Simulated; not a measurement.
Consider the ligand exchange at the Al–C bond: `B[CH2][AlH][OH]` + HI → `[OH][AlH][I]` + `BC`.

Calculated with an electronic-structure code (gas phase, PBE0-D4/def2-TZVP geometries, no zero-point term in ΔE). CCSD(T)/CBS adds triple-zeta CCSD(T) − MP2 to the extrapolated MP2 energy (def2 sets, frozen cores). This one scheme is used for every species. Functionals use def2-TZVPP. def2 core potentials past Kr. For I outer-core shells are correlated without core-valence functions, which leaves a few kJ/mol of doubt a bond. Each species was taken in one conformer, which may not be the lowest.

`B[CH2][AlH][OH]`:

Z-matrix (Å, degrees):
```
C
Al 1 1.973
B 1 1.509 2 102.1
H 1 1.095 2 101.1 3 -121.2
H 1 1.094 2 102.4 3 122.1
O 2 1.693 1 116.1 3 -87.8
H 2 1.582 1 123.1 3 96.2
H 3 1.199 1 120.9 2 89.7
H 3 1.202 1 120.5 2 -84.8
H 6 0.956 2 123.8 1 -176.6
```

HI:

Z-matrix (Å, degrees):
```
I
H 1 1.610
```

`[OH][AlH][I]`:

Z-matrix (Å, degrees):
```
Al
O 1 1.685
I 1 2.473 2 119.5
H 1 1.566 2 119.0 3 180.0
H 2 0.956 1 123.8 3 -0.0
```

`BC`:

Cartesian coordinates in Å:
```
B -0.010 0.155 0.865
C 0.084 -0.098 -0.659
H 0.176 -0.733 1.649
H -0.337 1.226 1.293
H 0.736 -0.922 -0.955
H -0.939 -0.414 -0.929
H 0.290 0.787 -1.265
```

```tsv
level	ΔE (kJ/mol)
BHLYP	-128.6
MP2/CBS(def2)	-129.3
```

(1) What does CCSD(T)/CBS give? (Estimate.)

(2) What do rigid-rotor, harmonic-oscillator terms from PBE0-D4/def2-TZVP frequencies (298.15 K, 1 bar) make of the CCSD(T)/CBS value? (Estimate.)

Largest T1 diagnostic among the species: 0.013.

Results:

(1) Computed: -122.1 kJ/mol. The listed levels differ from it by -6.5, -7.2 kJ/mol.

(2) The calculation gave: ΔZPE = +10.8 kJ/mol, ΔH = -112.8 kJ/mol, ΔS = 15 J/(mol·K), ΔG = -117.3 kJ/mol. Modes under 50 cm⁻¹ make the entropy rough.

From BLYP to BHLYP (50 % exact exchange), in def2-TZVPP and without D4, ΔE moves by −15.1 kJ/mol. In def2-TZVPP, CCSD(T) changes the Hartree–Fock value by +30.1 kJ/mol (the triples alone add +3.5 kJ/mol) and MP2 changes it by +22.9 kJ/mol.

CCSD(T)/CBS has its own doubt, a few kJ/mol and more with outer-core shells, so smaller differences from it don't rank the levels.

Wall-clock times of runs on species here (2 to 10 atoms): PBE0-D4/def2-TZVPP single point (4 runs), 0.35 to 2.7 s each; PBE0-D4/def2-TZVP relaxation (4 runs), 2 to 49 s each; CCSD(T)/def2-TZVPP single point (4 runs), 0.8 to 66 s each; PBE0-D4/def2-TZVP vibrational analysis (4 runs), 3.6 s to 1.9 min each. They ran on 2 threads of Arm Neoverse V2 or Intel Xeon Platinum 8375C (where recorded). Some hosts were shared, so the times are rough. The program was a development build.
